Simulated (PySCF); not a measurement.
Isomers of C6H8O side by side.

PySCF, B3LYP/def2-SVPD, density fitting, gas phase; each molecule at its own GFN2-xTB geometry, one conformer. Singlet excitations by full TDDFT with frozen cores and triplets by Tamm–Dancoff TDDFT. 

Torsions of the conformers computed, which needn't be the lowest (atom-mapped SMILES):
- `[CH3:1][C:2]#[C:3][CH2:4][C:5]([CH3:6])=[O:7]`: C3–C4–C5–C6 3°
- `[CH2:1]=[C:2]=[C:3]=[CH:4][CH2:5][O:6][CH3:7]`: C3–C4–C5–O6 -139°, C4–C5–O6–C7 -179°
- `[OH:1][CH2:2][CH:3]1[CH:4]=[CH:5][CH:6]=[CH:7]1`: O1–C2–C3–C4 55°, H–O1–C2–C3 50°
- `[CH:1]#[C:2][C:3](=[CH2:4])[O:5][CH2:6][CH3:7]`: C2–C3–O5–C6 180°, C3–O5–C6–C7 180°
- `[CH3:1]/[CH:2]=[C:3]1[CH:4]=[C:5]/1[O:6][CH3:7]`: C4–C5–O6–C7 0°
- `[CH2:1]=[CH:2][C@@H:3]1[CH:4]=[CH:5][O:6][CH2:7]1`: C1–C2–C3–C4 -121°
- `[CH3:1]/[CH:2]=[C:3]1[CH:4]=[C:5]\1[O:6][CH3:7]`: C4–C5–O6–C7 179°
- `[CH3:1][CH:2]=[C:3]=[CH:4][C:5]([CH3:6])=[O:7]`: C3–C4–C5–C6 2°
- `[CH:1]#[C:2][CH2:3][C@@H:4]1[CH2:5][CH2:6][O:7]1`: C2–C3–C4–C5 -70°
- `[CH:1]#[C:2][CH2:3][CH2:4][C:5]([CH3:6])=[O:7]`: C2–C3–C4–C5 180°, C3–C4–C5–C6 180°

Reference: `CC#CCC(C)=O`, with HOMO energy -6.86 eV, LUMO energy -0.84 eV, lowest singlet excitation 4.37 eV, lowest triplet excitation 3.85 eV, mean polarisability 74.9 au and dipole moment 3.51 D.

Changes against it:

```csv
molecule,Δ electronic energy (kcal/mol),Δ HOMO energy (eV),Δ LUMO energy (eV),Δ lowest singlet excitation (eV),Δ lowest triplet excitation (eV),Δ mean polarisability (au),Δ dipole moment (D)
C/C=C1C=C/1OC,+43.6,+1.64,+0.96,+0.22,-0.37,+4.3,-0.23
C=C[C@@H]1C=COC1,-0.8,+0.75,+0.58,+0.72,+0.12,-1.1,-2.57
C/C=C1C=C\1OC,+44.0,+1.64,+0.86,+0.13,-0.45,+2.8,-1.84
CC=C=CC(C)=O,-5.4,-0.05,-0.83,-0.61,-0.55,+6.4,+0.88
C#CC[C@@H]1CCO1,+31.5,-0.24,+1.22,+2.18,+1.68,-3.7,-1.99
C#CCCC(C)=O,+4.2,-0.30,-0.06,+0.12,+0.08,-1.3,-0.84
```

Rows whose labels were lost:

```csv
row,Δ electronic energy (kcal/mol),Δ HOMO energy (eV),Δ LUMO energy (eV),Δ lowest singlet excitation (eV),Δ lowest triplet excitation (eV),Δ mean polarisability (au),Δ dipole moment (D)
P,-8.7,+0.51,-0.26,+0.45,-0.82,-3.2,-1.92
Q,+24.8,+0.32,+0.10,+1.28,-0.27,+4.1,-2.23
R,+33.7,+0.17,-0.88,-0.24,-1.10,+17.6,-2.17
```

Which row belongs to which of `C=C=C=CCOC`, `OCC1C=CC=C1` and `C#CC(=C)OCC`?

P = `OCC1C=CC=C1`, Q = `C#CC(=C)OCC` and R = `C=C=C=CCOC`. P and Q are told apart most clearly by the electronic energy (-8.7 against +24.8 kcal/mol); P and R are told apart most clearly by the electronic energy (-8.7 against +33.7 kcal/mol); Q and R are told apart most clearly by the lowest singlet excitation (+1.28 against -0.24 eV).

Which row has the smallest HOMO–LUMO gap and which the largest, and does the HOMO or the LUMO shift more there?

Smallest, counted from the reference: R, -1.05 eV (HOMO +0.17, LUMO -0.88), the larger shift being that of the LUMO. Largest: `C#CC[C@@H]1CCO1`, +1.46 eV (HOMO -0.24, LUMO +1.22), the larger shift being that of the LUMO.

Fit a straight line for the change of the lowest singlet excitation against that of the lowest triplet excitation over the labelled rows, and test it on P, Q and R.

Over the 6 labelled rows the slope is 1.08 eV/eV, the intercept +0.37 eV, r = 0.95 and the standard error 0.33 eV. P: predicted -0.52, computed +0.45 eV; Q: predicted +0.08, computed +1.28 eV; R: predicted -0.82, computed -0.24 eV. The mean miss is 0.92 eV, against 0.51 eV for guessing the labelled rows' mean: the line is of no use for them.

Timing: 10 timed runs behind this (TDDFT B3LYP/def2-SVPD; inputs of 15 atoms) took 28 to 53 s of wall time each (median 32 s), on one thread of Intel Xeon 6975P-C (where recorded). Some hosts were shared with other jobs, which can slow a run.
